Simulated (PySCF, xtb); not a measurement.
B(H)2(OH)(HNMe2) (C₂H₁₀BNO), SMILES OB.N(C)C (of its parts, which are bonded in the computed structure), neutral, multiplicity 1.

GFN2-xTB in xtb at its own geometry gives an orbital gap of 9.16 eV and a dipole moment of 5.34 D.

Geometry optimised at PBE0-D3(BJ)/def2-SVP. The structure was generated by enumeration; whether it is a known compound was not checked.

Question: What does B3LYP/def2-TZVP (PySCF) give? (The exact figures need the calculation; the answer reports its results.)

Answer: gap 7.12 eV (levels -6.77 and 0.35 eV), dipole 4.64 D.
